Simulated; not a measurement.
System: BNH4, net charge 0, triplet state. 
Structure (B3LYP-D3(BJ)/def2-TZVP minimum search):
```xyz
6

B     -0.7870    -0.0736    -0.2274
N      0.6269    -0.0138     0.0546
H     -1.4639    -0.5859     0.6735
H     -1.3479     1.0296    -0.2511
H      1.0217     0.4301     0.8798
H      1.3373    -0.4091    -0.5469
```
Charge 0, spin multiplicity 3.

Basis-set convergence of Hartree-Fock and CCSD correlation energies (hartree) with the program. Conventions: valence correlation only, UHF/UKS for unpaired electrons, spin-orbit terms neglected. Non-relativistic.

```
basis    functions      E(HF)  E(corr, CCSD)
-------  ---------  ---------  -------------
cc-pVDZ         48  -81.34604       -0.28275
cc-pVTZ        116        [?]            [?]
```

Fill in the missing entries.


- cc-pVTZ, E(HF): -81.37221
- cc-pVTZ, E(corr, CCSD): -0.33875
